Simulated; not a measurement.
A set of 12 reactions (ligand exchange), with CCSD(T)/CBS values in kJ/mol:

```json
{"reaction": "`CO[SiH2][SiH](O)F` + `CO[SiH2]S` → `CO[SiH2]S[SiH2]OC` + `O[SiH2]F`", "ΔE": "-94.8"}
{"reaction": "`[CH3][AlH][O][SiH2]C` + `C=C(O)F` → `C=C(F)O[SiH2]C` + `[CH3][AlH][OH]`", "ΔE": "19.2"}
{"reaction": "`[CH3][Ge]([SiH3])([Cl])[Cl]` + `CO[SiH2]S` → `CO[SiH2]S[SiH3]` + `[CH3][GeH]([Cl])[Cl]`", "ΔE": "-47.3"}
{"reaction": "`F[SiH2]CS` + `N=CF` → `F/C=N/[SiH2]F` + CH₃SH", "ΔE": "-63.1"}
{"reaction": "`O=C=[N][Al]([F])[Cl]` + CH₃SH → `C[S][Al]([F])[Cl]` + `N=C=O`", "ΔE": "31.3"}
{"reaction": "`N#COBO` + `NCS` → `OBNCS` + `N#CO`", "ΔE": "5.1"}
{"reaction": "`[F][Ga]([F])[SeH]` + `O[SiH3]` → `[F][Ga]([F])[O][SiH3]` + H₂Se", "ΔE": "43.3"}
{"reaction": "`C[SiH2]BO` + H₂Te → `OB[TeH]` + `C[SiH3]`", "ΔE": "-78.4"}
{"reaction": "`[AlH2][SiH]([SiH3])[SiH3]` + `OCS` → `[AlH2][O]CS` + `[SiH3][SiH2][SiH3]`", "ΔE": "-142.9"}
{"reaction": "`[CH3][GaH][C](=N)F` + `OCF` → `[CH3][GaH][O]CF` + `N=CF`", "ΔE": "-75.4"}
{"reaction": "`[BH2][GaH][GeH2][CH3]` + `O=CO` → `[CH3][GeH2][O]C=O` + `[BH2][GaH2]`", "ΔE": "-3.1"}
{"reaction": "`CBO[SiH2]F` + `B[SiH2]N` → `B[SiH2]N[SiH2]F` + `CBO`", "ΔE": "28.3"}
```

Computed with an electronic-structure code on PBE0-D4/def2-TZVP structures; ΔE is electronic, products minus reactants. CCSD(T)/CBS adds triple-zeta CCSD(T) − MP2 to the extrapolated MP2 energy (def2 sets, frozen cores). This one scheme is used for every species. DFT in def2-TZVPP. B3LYP here is the variant with VWN-RPA as its local correlation; programs differ in this. Elements past krypton have def2 core potentials. For Ga, Ge, Se, Te outer-core shells are correlated without core-valence functions, which leaves a few kJ/mol of doubt a bond. Scalar relativity is left out up to krypton. Each species was taken in one conformer, which may not be the lowest. Close contacts that the SMILES don't draw, and that count in the energies: S···Al 2.54 Å in `[AlH2][O]CS`.

(1) Give the mean, mean absolute and largest difference (level minus CCSD(T)/CBS, kJ/mol) for: PBE-D4, r2SCAN-D4, PBE0-D4, B3LYP-D4, ωB97X-V, PBE0, HF/def2-TZVPP, MP2/def2-TZVPP, SCS-MP2/def2-TZVPP, CCSD/def2-TZVPP, HF/def2-QZVPP, SCS-MP2/def2-QZVPP, MP2/CBS(def2), CCSD/CBS(def2). (Estimate.)

The largest T1 diagnostic in the set is 0.018, for `N=C=O` (customary mark 0.02).

CCSD(T)/CBS is a level of theory with its own doubt, and the functionals carry their triple-zeta basis error, so these figures describe this set and don't rank the functionals.

Answers

(1) The calculation gave: 
| level | mean | mean absolute | largest |
| --- | --- | --- | --- |
| PBE-D4 | 2.5 | 8.9 | -13.1 |
| r2SCAN-D4 | -1.6 | 2.9 | -8.1 |
| PBE0-D4 | 2.2 | 5.7 | 9.3 |
| B3LYP-D4 | 0.4 | 2.6 | 5.2 |
| ωB97X-V | -0.6 | 3.1 | -9.4 |
| PBE0 | 3.9 | 5.8 | 16.0 |
| HF/def2-TZVPP | 2.5 | 13.3 | 33.0 |
| MP2/def2-TZVPP | -4.4 | 5.1 | -10.4 |
| SCS-MP2/def2-TZVPP | -3.0 | 5.5 | -10.7 |
| CCSD/def2-TZVPP | 0.9 | 3.8 | -9.0 |
| HF/def2-QZVPP | 2.2 | 14.4 | 34.4 |
| SCS-MP2/def2-QZVPP | -3.0 | 5.5 | -9.4 |
| MP2/CBS(def2) | -3.9 | 4.2 | -12.0 |
| CCSD/CBS(def2) | 1.4 | 2.1 | 5.5 |

Wall times of runs on species here (3 to 17 atoms): PBE-D4/def2-TZVPP single point (45 runs), 0.3 to 12 s each on 2 to 4 threads, plus one NVIDIA H100 GPU for 4 of the runs; B3LYP-D4/def2-TZVPP single point (45 runs), 0.35 to 15 s each on 2 to 4 threads, plus one NVIDIA H100 GPU for 4 of the runs; wB97X-V/def2-TZVPP single point (45 runs), 0.75 to 28 s each on 2 to 4 threads, plus one NVIDIA H100 GPU for 4 of the runs; CCSD(T)/def2-QZVPP single point (9 runs), 3 s to 8 min each on 2 to 4 threads, plus one NVIDIA H100 GPU for 3 of the runs; PBE0-D4/def2-TZVP relaxation (45 runs), 1.4 s to 4.9 min each on 2 to 4 threads, plus one NVIDIA H100 GPU for 7 of the runs; PBE0-D4/def2-TZVP vibrational analysis (37 runs), 1.5 s to 3.9 min each on 2 to 4 threads, plus one NVIDIA H100 GPU for 4 of the runs. They ran on various AMD EPYC, Arm Neoverse and Intel Xeon processors (where recorded). Some hosts and some GPUs were shared, so the times are rough. The program was a development build.
